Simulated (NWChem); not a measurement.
```json
[
 {"": "A", "SMILES": "[SnH][I]", "formula": "SnHI, singlet", "geometry optimised at": "PBE0/def2-SVP"},
 {"": "B", "SMILES": "[SiH2]([GeH3])F", "formula": "GeSiH5F", "geometry optimised at": "PBE0/def2-SVP"},
 {"": "C", "SMILES": "[OH][Be][F]", "formula": "BeHOF", "geometry optimised at": "PBE-D3(BJ)/def2-SVP"},
 {"": "D", "SMILES": "C#CB(Cl)Cl", "formula": "C2HBCl2", "geometry optimised at": "PBE0/def2-SVP"}
]
```

**Question.** Rank by lowest singlet excitation energy, lowest first, as NWChem gives it at PBE0/def2-SVPD, TDA; def2 core potentials past Kr. Flexible species stand in one conformer each, which need not be the lowest.

**Answer.** A (2.43 eV), D (4.45 eV), B (6.49 eV), C (7.67 eV)
